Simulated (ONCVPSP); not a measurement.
# Th (Z = 90), ONCV: configuration errors across variants

| Property | Result |
| --- | --- |
| Element | thorium (Th) |
| Generator | ONCVPSP 4.0.1 |
| Type | optimised norm-conserving Vanderbilt (ONCV) |
| Functional | PBE |
| Relativity | scalar-relativistic |
| Frozen core | [Xe] 4f14 5d10 |
| Valence charge | 12 |
| Reference configuration | 6s2 6p6 6d2 7s1.75 7p0.25 |
| Partial waves | 6s+7s: rc 2.25 bohr, ncon 3, nbas 6, qcut 5.7 1/bohr, 2 projectors; 6p+7p: rc 3.35 bohr, ncon 5, nbas 9, qcut 3.2 1/bohr, 3 projectors, debl 0.4 Ha; 6d: rc 3.40 bohr, ncon 4, nbas 9, qcut 4.5 1/bohr, 3 projectors, debl 0.9 Ha; f scattering state at 0.11 Ha: rc 3.40 bohr, ncon 5, nbas 9, qcut 3.7 1/bohr, 2 projectors, debl 2.2 Ha |
| Local potential | polynomial inside 2.15 bohr (lpopt 5, dvloc0 0 Ha) |
| Core correction | Teter function, fcfact 3.5, rcfact 1.75 |

In the f channel the program set the typed energies aside and used -0.152, 2.048 Ha.

All-electron excitation energies from the reference (eV): (1) 6s2 6p6 6d2 7s2 7p0 -0.796; (2) 6s2 6p6 6d2 7s1 7p0 6.090; (3) 6s2 6p6 6d2 7s0 7p0 18.273; (4) 6s2 6p6 6d2 7s1 7p1 2.462.

2 further variants failed, have other tests or another functional or relativity, and are left out.

Errors AE − PS in meV (a dash: test not solved or not reliable):

| change | (1) | (2) | (3) | (4) | bound ghosts | GHOST(+) flags above zero |
| --- | --- | --- | --- | --- | --- | --- |
| base | -0.1 | -6.5 | -47 | -2.7 | none | s |
| f: rc 3.18 | -0.1 | -6.5 | -47 | -2.7 | none | s |
| local potential polynomial inside 2.15 bohr (lpopt 5, dvloc0 -2 Ha) | -0.1 | -6.5 | -47 | -2.7 | none | s, p, f |

(1) Give the same row for: local potential polynomial inside 1.65 bohr (lpopt 5, dvloc0 2 Ha).

Results:

(1) -0.1, -6.5, -47, -2.7; bound ghosts: none; GHOST(+) flags above zero: s, p.

Run times: 4 timed runs behind this needed 8.3 to 8.9 s of wall time each, on one thread (processor not recorded).
